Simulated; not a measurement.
## Errors in the atomisation enthalpy at 298 K

8 molecules with nitrogen; the atomisation enthalpy at 298 K in kJ/mol, computed less measured. Shapes, held fixed at every level: PBE0-D4/def2-TZVP. Flexible molecules stand in one conformer, not always the lowest. Thermal terms are harmonic and unscaled (PBE0-D4/def2-TZVP); the spin-orbit lowering of the free atoms is taken from their spectra. Programs: an electronic-structure code. Measured values: Active Thermochemical Tables, CRC Handbook of Chemistry and Physics, NIST-JANAF tables.

Levels: A = HF/def2-TZVPP; B = PBE0-D4/def2-TZVPP; C = wB97X-V/def2-TZVPP.

```
                        molecule  from tabulated heats      A    B    C
         NOF (nitrosyl fluoride)                   867   -640  +21  +34
      NF3 (nitrogen trifluoride)                   843   -702  +16  +31
       N2H3 (hydrazinyl radical)                  1374   -614  +19  +29
              CH5N (methylamine)                  2300   -697   -2   +4
                   CH4N2O (urea)                  3029  -1118  +12  +11
           C2H7N (dimethylamine)                  3448   -989  +10   +8
           C3H9N (SMILES CN(C)C)                  4609  -1290  +20  +10
C6H9N (cyclopentanecarbonitrile)                  6692  -1874  +56   -6
```

Task: Sum up the errors.

Result: 
```json
{"level": "HF/def2-TZVPP", "kind": "Hartree–Fock", "mean error": "-990.5", "mean absolute error": "990.5", "worst case": "C6H9N"}
{"level": "PBE0-D4/def2-TZVPP", "kind": "global hybrid", "mean error": "+19.0", "mean absolute error": "19.5", "worst case": "C6H9N"}
{"level": "wB97X-V/def2-TZVPP", "kind": "range-separated hybrid", "mean error": "+15.1", "mean absolute error": "16.6", "worst case": "NOF"}
```

On this set wB97X-V/def2-TZVPP has the smallest mean absolute error and HF/def2-TZVPP the largest. HF/def2-TZVPP is too low in 8 of 8; PBE0-D4/def2-TZVPP is too high in 7 of 8; wB97X-V/def2-TZVPP is too high in 7 of 8. The heats of NF3 come from older tables and can be uncertain by 10 kJ/mol or more. The tabulated values of NOF, CH4N2O are in doubt (older tables, estimates, or at odds with other calculations) and kept here. Over the 6 molecules whose values aren't doubted the mean absolute errors are A 1027.7; B 20.5; C 14.7. The smallest two are near a tie. For HF/def2-TZVPP the error grows with the size of the molecule. Hartree–Fock lacks correlation and underbinds. Open shells run unrestricted. The set is small.

Run times: 32 timed runs behind this (inputs of 3 to 16 atoms) needed 0.61 s to 4.1 min of wall time each (median 6.5 s), on 2 to 4 threads of various AMD EPYC, Arm Neoverse and Intel Xeon processors (where recorded), plus one NVIDIA H100 GPU for 4 of the runs. Of these: PBE0-D4/def2-TZVPP single point (8 runs), 0.61 to 15 s each on 2 to 4 threads, plus one NVIDIA H100 GPU for one of the runs; wB97X-V/def2-TZVPP single point (8 runs), 1.7 to 17 s each on 2 to 4 threads, plus one NVIDIA H100 GPU for one of the runs; PBE0-D4/def2-TZVP vibrational analysis (8 runs), 9 s to 4.1 min each on 2 to 4 threads, plus one NVIDIA H100 GPU for one of the runs. Each time covers all that its run computed. Some hosts and some GPUs were shared, and the program was a development build.
